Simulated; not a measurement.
Basis sets compared for Ti(NMeEt)Cl3 (C3H8Cl3NTi). The state is a singlet with charge 0. Geometry PBE0-D4/def2-SVP. The program on 4 threads of Arm Neoverse V2 on a shared host; times are rough, and most runs start from earlier orbitals.

```xyz
16

Ti    0.5186   -1.9816   -0.0048
N    -0.2751   -0.3539   -0.1186
C    -0.6870   -0.0189   -1.4634
C    -0.4919    0.6483    0.9094
C     0.5242    1.7802    0.8670
H    -1.7728    0.1820   -1.4988
H    -0.1427    0.8610   -1.8484
H    -0.4845   -0.8549   -2.1526
H    -1.5184    1.0443    0.7943
H    -0.4520    0.1496    1.8887
H     0.3079    2.5122    1.6592
H     1.5408    1.3909    1.0260
H     0.5076    2.3148   -0.0944
Cl    2.2603   -1.9316   -1.3452
Cl   -0.9372   -3.4763   -0.7002
Cl    1.1023   -2.2660    2.0817
```

The 6-31G sets use Cartesian d functions.

Binding counts from free atoms (Ti triplet, N quartet, C triplet, H doublet, Cl doublet) in the same basis, without a counterpoise term.

| level | functions | energy (Eh) | HOMO (eV) | LUMO (eV) | binding per atom (eV) | wall time |
| --- | --- | --- | --- | --- | --- | --- |
| HF/STO-3G | 73 | -2374.5661 | -8.93 | 5.53 | 3.96 | 0.55 s |
| HF/6-31G | 120 | -2399.5845 | -10.89 | 0.83 | 2.59 | 1.8 s |
| PBE-D4/def2-SVP | 181 | -2402.5429 | -6.18 | -3.61 | 4.17 | 4 s |
| PBE-D4/def2-TZVP | 328 | -2403.3212 | -6.33 | -3.75 | – | 8 s |
| r2SCAN-D4/def2-TZVP | 328 | -2404.1019 | -6.60 | -3.71 | – | 16 s |
| PBE0-D4/def2-SVP | 181 | -2402.6821 | -7.55 | -2.80 | 4.03 | 6 s |
| PBE0-D4/def2-TZVP | 328 | -2403.4516 | -7.61 | -2.81 | 3.99 | 16 s |

Task: Estimate the rows for PBE-D4/def2-TZVPD, r2SCAN-D4/def2-TZVPD, PBE0-D4/def2-TZVPD.

Result: 
```
               level  functions  energy (Eh)  HOMO (eV)  LUMO (eV)  binding per atom (eV)  wall time
   PBE-D4/def2-TZVPD        406   -2403.3243      -6.36      -3.79                      –       13 s
r2SCAN-D4/def2-TZVPD        406   -2404.1044      -6.60      -3.72                      –       26 s
  PBE0-D4/def2-TZVPD        406   -2403.4544      -7.62      -2.83                   3.99       24 s
```
